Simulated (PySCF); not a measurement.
**Worked example: oscillator strength and radiative lifetime**

Al(Me)(OH)2(PH3) (CH8AlO2P), SMILES P.[CH3][Al]([OH])[OH] (of its parts, which are bonded in the computed structure), neutral, multiplicity 1.

The structure is a stationary point at r2SCAN-D4/def2-SVP. The structure was generated by enumeration; whether it is a known compound was not checked. The values are those of a single conformer.

PySCF 2.14.0 with TDA-PBE/def2-SVPD puts the first singlet state with f over 0.02 at 5.42 eV (vertical), with the transition dipole (0.306, 0.132, 0.327) in atomic units.

Task: Find the oscillator strength, the wavelength and the radiative lifetime that this transition would have in vacuum if emission retraced absorption.

Result: 
|μ|² = 0.2180 au, so |μ| = 1.19 D. ΔE = 5.42/27.211 = 0.1992 hartree. f = (2/3) ΔE |μ|² = 0.029 (the program prints 0.029).
λ = 1239.84/5.42 = 229 nm; ν = 43715 cm⁻¹.
Einstein's coefficient A = 0.6670 ν² f s⁻¹ (ν in cm⁻¹) = 3.7e7 s⁻¹, so τ = 1/A = 27 ns. This state is S1. The figure is the radiative limit of this one transition; relaxation, internal conversion, crossing to triplets and a medium change what is measured.
